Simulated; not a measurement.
Results of a calculation; reference values are marked as such.
Cm46+, 50 electrons, occupied as [Kr] 4d10 4f4.

Code: a radial shooting solver on a logarithmic mesh with Libxc functionals. Model: scalar-relativistic Kohn-Sham, PBEsol, spin-polarised, spherical densities, finite nucleus; open shells are filled with parallel spins first (spin-orbit coupling, left out, can overturn this in heavy ions); Fermi nuclear charge, rms radius 5.8153 fm.

Energy parts (Ry):
total: -59694.1373
kinetic: 71917.7411
electron-nucleus: -144629.3269
Hartree: 13853.8835
exchange-correlation: -836.4351

Orbitals (lengths in bohr, moments of r in powers of bohr):
orbital,occ.,eigenvalue (Ry),<1/r>
1s down,1,-9606.613,132.5
1s up,1,-9606.612,132.5
2s up,1,-1947.677,31.28
2s down,1,-1947.652,31.28
2p up,3,-1621.402,25.51
2p down,3,-1621.379,25.51
3s up,1,-608.1971,11.54
3s down,1,-607.6643,11.55
3p up,3,-518.1701,9.940
3p down,3,-517.5984,9.949
3d up,5,-445.6589,9.169
3d down,5,-445.2125,9.177
4s up,1,-255.8434,5.319
4s down,1,-255.1161,5.311
4p up,3,-224.4396,4.702
4p down,3,-223.7745,4.693
4d up,5,-196.0444,4.331
4d down,5,-195.3784,4.322
4f up,4,-169.3445,4.056
4f down,0,-168.5378,4.050

The highest occupied level is 4f up at -2304.0 eV. The density falls to 0.001 e/bohr^3 at r = 0.90 bohr. For comparison, the ionisation energy in NIST's Atomic Spectra Database is 2320 eV (theoretical). In exact Kohn-Sham theory the highest level is minus the ionisation energy, but local and semilocal functionals leave it too shallow, through self-interaction and a potential that decays too fast; potentials with the right tail come closer. Summed over all electrons, <r^2> = 2.667 bohr^2, which gives a Langevin (diamagnetic) susceptibility term of -2.11 x 10^-6 cm^3/mol. The spin density at the nucleus is -108.5 e/bohr^3 (1s 0.2, 2s -29.2, 3s -237.2, 4s 157.7). The electron density at the nucleus is 9.623e+06 e/bohr^3 (large components only). Spin moment in Bohr magnetons: 4.

Run time: the calculation behind this took 0.22 s (wall time) on one thread (processor not recorded).
